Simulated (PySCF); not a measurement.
Someone meant to run R2SCAN/def2-SV(P) run with PySCF on H$_{4}$HfO$_{4}$, charge -1, doublet, at a GFN2-xTB geometry (such geometries of metal compounds can be far from the true shape) (the multiplicity is a formal guess) (core potentials on Hf) (in this run its highest filled SCF level lies above zero, so its values depend strongly on the basis, on diffuse functions most of all).

The PySCF input:
```python
from pyscf import gto, scf, dft

mol = gto.Mole()
mol.atom = '''
Hf   -0.00000000    0.00000000   -0.00000000
O     1.86824430    0.33811420
H     1.71818795    0.98809181   -0.98506148
O     0.22989531   -0.32287162    1.87912965
H     1.19165090   -0.26527537    1.84619568
O    -0.54748506    1.11112594   -1.46761215
H    -1.31431976    0.56973815   -1.68724728
O    -1.55065456   -1.12636852   -0.12243589
H    -1.59551909   -1.29255459    0.82611309
'''
mol.basis = 'def2-sv(p)'
mol.ecp = {'Hf': 'def2-sv(p)'}
mol.charge = -1
mol.spin = 1
mol.verbose = 4
mol.build()

mf = dft.UKS(mol)
mf.xc = 'r2scan'
mf.kernel()
```

What the program printed (banner, timings and long lists left out):

```
Traceback (most recent call last):
  File "input.py", line 20, in <module>
  File "site-packages/pyscf/gto/mole.py", line 2558, in build
  File "site-packages/pyscf/gto/mole.py", line 394, in format_atom
  File "site-packages/pyscf/gto/mole.py", line 394, in <listcomp>
  File "site-packages/pyscf/gto/mole.py", line 372, in str2atm
ValueError: Coordinates error in O     1.86824430    0.33811420
```

Question: Why isn't this the intended calculation, and what should change?

Answer: The z coordinate of atom 2 was lost. The program stops before any SCF cycle: `ValueError: Coordinates error in O     1.86824430    0.33811420`. Mend: give three coordinates.
```diff
-O     1.86824430    0.33811420
+    O     1.86824430    0.33811420   -0.28908161
```
The mended run converges to -351.08012 Eh.
